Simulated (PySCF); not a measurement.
## Removing an electron from `FC1=CCCCC1`

Compound: C6H9F.
Z-matrix (Å and degrees, PBE0-D3(BJ)/def2-SVP geometry), rows numbered from 1:
```
F 
C   1  1.3405
C   2  1.3333  1  120.72
C   3  1.5006  2  121.88  1   178.35
C   4  1.5261  3  111.93  2   -14.85
C   5  1.5243  4  111.08  3    45.35
C   2  1.4905  1  113.61  3   179.81
H   3  1.0934  2  118.36  1    -1.57
H   4  1.1066  3  109.61  2   107.51
H   4  1.1030  3  109.67  2  -137.38
H   5  1.1042  4  109.15  3   -74.92
H   5  1.1011  4  110.24  3   168.34
H   6  1.1038  5  109.06  4    58.95
H   6  1.1007  5  110.98  4   176.02
H   7  1.1056  2  108.94  1   -70.41
H   7  1.1027  2  108.53  1    44.30
```

Level: PBE0/def2-SVPD (PySCF). Frontier orbitals with their largest atomic shares (Löwdin; up to four atoms above 4 %):

| orbital | ε (eV) | main atoms |
| --- | --- | --- |
| HOMO−3 | -9.51 | C5 24 %, C6 15 %, C7 15 %, H12 13 % |
| HOMO−2 | -9.38 | C5 22 %, C6 21 %, H11 14 %, H13 12 % |
| HOMO−1 | -9.06 | C6 15 %, C4 14 %, C5 13 %, H14 10 % |
| HOMO | -6.82 | ? |
| LUMO | 0.49 | C2 19 %, C3 18 %, C7 8 %, C4 8 % |
| LUMO+1 | 0.86 | C3 16 %, C2 14 %, C4 9 %, H16 8 % |
| LUMO+2 | 1.34 | C7 14 %, C4 11 %, H16 10 %, H15 9 % |

What vertical ionisation energy does ΔSCF give, and how far is −ε(HOMO) from it?

ΔSCF: 8.91 eV (859 kJ/mol; threshold wavelength 139 nm); ⟨S²⟩ of the doublet left behind is 0.753, against 0.75 for a pure doublet. −ε(HOMO) is 6.82 eV, 2.09 eV below it. For the exact functional −ε(HOMO) would equal the first vertical ionisation energy; PBE0 (global hybrid, 25 % exact exchange) falls short of its own ΔSCF value by 23 %. Holes in the HOMO−1 and HOMO−2 were tried too where these lie within 1.2 eV of the HOMO; the lowest converged state counts.

On which atoms does the HOMO lie?

C3 (alkene CH carbon) 34 %, C2 (vinylic C–F carbon) 29 %, F1 (vinyl fluorine) 11 %, C4 (allylic carbon) 8 %, so no atom holds as much as 40 %. The HOMO−1 lies 2.24 eV lower.

What total energies stand behind the ΔSCF value?

E(N) = -333.28878 Eh and E(N − 1) = -332.96149 Eh at the same geometry, 0.32729 Eh apart.

How many of the 10 lowest singlet excitations (vertical TDDFT, same level) lie below the ionisation energy?

All 10; they run from 6.36 to 8.62 eV.

With α = 69.4 au, estimate the like-pair dispersion coefficient by London's formula C6 = (3/4)α²I.

I = 0.3273 Eh, so C6 ≈ 1180 au, a rough estimate.

The structure is a single PBE0-D3(BJ)/def2-SVP conformer in the gas phase; no vibrational or solvent corrections.

The TDDFT PBE0/def2-SVPD run behind this (16 atoms in its input) took 1.9 min of wall time on one thread (processor not recorded).
